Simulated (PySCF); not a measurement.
Molecule: `C#C[SiH2]C[SiH3]`, C$_{3}$H$_{8}$Si$_{2}$.

Cartesian coordinates in Å; atom numbers follow the order of the lines, from 1:
```xyz
13

C     2.3239    1.7946    0.4547
C     1.7988    0.7133    0.4542
Si    0.9832   -0.9477    0.4215
C    -0.5242   -0.8381   -0.7331
Si   -1.9217    0.3100   -0.1540
H     2.7829    2.7418    0.4568
H     1.9609   -1.9213   -0.0904
H     0.5788   -1.3039    1.7872
H    -0.1877   -0.5096   -1.7175
H    -0.9295   -1.8412   -0.8730
H    -3.0245    0.2593   -1.1211
H    -2.4162   -0.1410    1.1499
H    -1.4290    1.6843   -0.0529
```

Frames of a GFN2-xTB Langevin trajectory at 400 K; GIAO PBE0/pcSseg-1 shieldings in PySCF 2.14.0 with density-fitted response routines, gas phase, non-relativistic; equivalent atoms averaged within each frame.

Shifts are taken against calculated references (same method and geometry level): ¹³C (186.93 ppm) and ²⁹Si (349.16 ppm) and ¹H (31.72 ppm) against TMS. The references are static minima.

How do the shifts (ppm) fluctuate along the trajectory?

Answers


```csv
time (fs),C1,C2,C4,Si3,Si5,H7/H8,H11/H12/H13,H6,H9/H10
optimised geometry,105.2,86.8,-11.1,-65.9,-74.0,4.59,4.08,1.95,-0.12
250,111.4,89.3,-12.2,-71.3,-74.1,4.52,3.82,2.36,-0.33
425,108.1,89.7,-12.6,-66.9,-76.7,4.28,4.37,2.33,0.45
625,101.6,89.2,-11.4,-66.6,-73.3,3.79,4.54,2.46,0.49
800,105.7,89.2,-12.8,-70.4,-79.7,3.93,3.72,1.41,0.56
1000,106.4,89.9,0.1,-53.9,-73.6,5.01,4.52,1.52,1.74
mean of frames,106.6,89.5,-9.8,-65.8,-75.5,4.31,4.19,2.02,0.58
standard deviation,3.6,0.3,5.6,7.0,2.7,0.49,0.39,0.51,0.74
```

5 frames give an uncertainty of the mean of about the standard deviation over 2.2 at best, since frames this close in time may not be independent; classical motion lacks zero-point vibration, and the reference would need the same averaging.

Cost: 6 timed runs behind this (PBE0/pcSseg-1 NMR shielding; inputs of 13 atoms) took 22 to 40 s of wall time each (median 27 s), on one thread of Intel Xeon Platinum 8488C or Intel Xeon at 2.5 GHz. The hosts were shared with other jobs.
